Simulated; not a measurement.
Results of a calculation; reference values are marked as such.
Species: the technetium ion Tc+. Configuration: [Kr] 4d5 5s1.

Code: a radial shooting solver on a logarithmic mesh with Libxc functionals. Model: Dirac Kohn-Sham, HCTH/407, spin-unpolarised, spherical densities, point nucleus; open shells fill j = l - 1/2 first.

Energy parts (eV):
total: -116703.123
kinetic: 121213.148
electron-nucleus: -281686.912
Hartree: 47341.642
exchange-correlation: -3571.001

Orbitals (lengths in bohr, moments of r in powers of bohr; r(max) is where P^2 peaks; r(90%) holds 90 % of the orbital's charge):
orbital	occ.	eigenvalue (eV)	<r^2>	<1/r>	r(max)	r(90%)
1s1/2	2	-20858.66	0.001588	44.68	0.02229	0.0615
2s1/2	2	-2986.592	0.02632	10.20	0.1263	0.231
2p1/2	2	-2756.495	0.01982	10.18	0.09812	0.208
2p3/2	4	-2638.227	0.02117	9.670	0.1020	0.214
3s1/2	2	-527.6115	0.1972	3.511	0.3724	0.613
3p1/2	2	-438.8995	0.1942	3.413	0.3592	0.617
3p3/2	4	-419.0584	0.2042	3.290	0.3686	0.632
3d3/2	4	-261.8621	0.1880	3.110	0.3091	0.631
3d5/2	6	-258.0320	0.1912	3.078	0.3119	0.636
4s1/2	2	-81.3310	1.266	1.297	0.9496	1.54
4p1/2	2	-55.3686	1.513	1.178	1.006	1.70
4p3/2	4	-52.4168	1.592	1.141	1.030	1.75
4d3/2	4	-14.5210	3.256	0.8185	1.253	2.61
4d5/2	1	-14.2188	3.331	0.8092	1.264	2.65
5s1/2	1	-11.3075	10.78	0.4177	2.616	4.57

The highest occupied level is 5s1/2 at -11.308 eV. For comparison, the ionisation energy in NIST's Atomic Spectra Database is 15.260 eV (semi-empirical). In exact Kohn-Sham theory the highest level is minus the ionisation energy, but local and semilocal functionals leave it too shallow, through self-interaction and a potential that decays too fast; potentials with the right tail come closer.

Beside tabulated values, note that spin-unpolarised runs miss the spin-polarisation part of the exchange energy of open shells.

Run time: the calculation behind this took 0.14 s of wall time on one thread (processor not recorded).
